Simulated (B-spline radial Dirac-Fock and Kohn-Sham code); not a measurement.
Method: independent-particle rates on relativistic LDA orbitals of the hole state (multipoles up to L = 3, Coulomb Auger matrix elements, transition energies from Dirac-Fock). Computed with a radial atomic solver. Free neutral atoms.

Task: Order these holes by natural width, smallest first.
A. Yb M5 (3d5/2)
B. Ra L2 (2p1/2)
C. Yb K (1s)
D. U M5 (3d5/2)
E. Cf M4 (3d3/2)

Result: A (1.49 eV), D (3.70 eV), E (4.55 eV), B (7.27 eV), C (31.1 eV).
